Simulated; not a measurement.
Input (B3LYP-D3(BJ)/def2-TZVP):

Input:
```yaml
crystal:
  periodic: [false, false, false]
  atoms:
    - {symbol: Si, position_ang: [-0.46315788, -0.10366908, -0.04247366]}
    - {symbol: As, position_ang: [1.63929827, -0.40692579, -0.59474031]}
    - {symbol: H, position_ang: [-1.36209020, -0.94489605, -0.90030328]}
    - {symbol: H, position_ang: [-1.09394511, 1.26271122, -0.16475999]}
    - {symbol: H, position_ang: [-0.95970716, -0.45408123, 1.34493938]}
    - {symbol: H, position_ang: [2.17885567, 0.64738319, 0.36715095]}
basis:
  gaussian:
    orbitals: def2-TZVP
hamiltonian:
  xc: b3lyp
  dispersion: d3bj
total_charge: -1
relax: {f_tol: 0.002, max_steps: 150}
```

End of the output:

```
integrals: 0.04 GiB planned
853 factors; their error is unknown
mean field: 0.35 GiB planned
mean field evaluation 64: about -68787.1082 eV, gradient 1.3e-5 eV
mean field -68787.10824478 eV, -2527.8796024192 hartree, gradient 1.3e-5 eV, S^2 0.000000; 0 other end points of the search recorded, 0 dependent functions left out
the calculation of the forces begins
reference -68787.10847503 eV, -2527.8796108807 hartree; 26, 26 occupied and 83, 83 virtual orbitals, 853 factors
relax step   8: F+E_penalty+E_count = -68787.31945424 eV  Δ(F+E_penalty+E_count) = +1.441e-5 eV  max|allowed force component| = 6.992e-3 eV/Å  Δτ_max = 0.0028 Å  (33 SCF iters, rejected (line search))
these checks for a lower state are left out or cut short: starts, cluster_reference, orbital_swaps, neighbouring_geometries, increment
integrals: 0.04 GiB planned
853 factors; their error is unknown
mean field: 0.35 GiB planned
mean field -68787.10825587 eV, -2527.8796028265 hartree, gradient 1.3e-5 eV, S^2 0.000000; 0 other end points of the search recorded, 0 dependent functions left out
the calculation of the forces begins
reference -68787.10848609 eV, -2527.8796112872 hartree; 26, 26 occupied and 83, 83 virtual orbitals, 853 factors
relax step   9: F+E_penalty+E_count = -68787.31947159 eV  Δ(F+E_penalty+E_count) = -2.948e-6 eV  max|allowed force component| = 1.472e-4 eV/Å  Δτ_max = 0.0008 Å  (33 SCF iters, accepted)
integrals: 0.04 GiB planned
853 factors; their error is unknown
mean field: 0.35 GiB planned
mean field -68787.10825587 eV, -2527.8796028265 hartree, gradient 1.3e-5 eV, S^2 0.000000; 1 other end points of the search recorded, 0 dependent functions left out
the calculation of the forces begins
reference -68787.10848609 eV, -2527.8796112872 hartree; 26, 26 occupied and 83, 83 virtual orbitals, 853 factors
Total energy: -68787.31970182 eV, -2527.8873733220 hartree
Atom 0 at    -0.494743    -0.088970    -0.037488 Å, force     0.000018     0.000146    -0.000019 eV/Å
Atom 1 at     1.701934    -0.397152    -0.647647 Å, force    -0.000147    -0.000018     0.000010 eV/Å
Atom 2 at    -1.374728    -0.959236    -0.893102 Å, force     0.000013    -0.000024     0.000004 eV/Å
Atom 3 at    -1.134175     1.273874    -0.186758 Å, force     0.000043    -0.000117     0.000010 eV/Å
Atom 4 at    -0.944453    -0.441841     1.363136 Å, force     0.000041    -0.000003    -0.000046 eV/Å
Atom 5 at     2.185418     0.613848     0.411672 Å, force     0.000033     0.000016     0.000041 eV/Å
Dipole moment:     0.120577    -0.025901    -0.043424 e Å
```

It need not be the lowest isomer of its formula. Whether it binds its extra electron was not tested at this geometry.
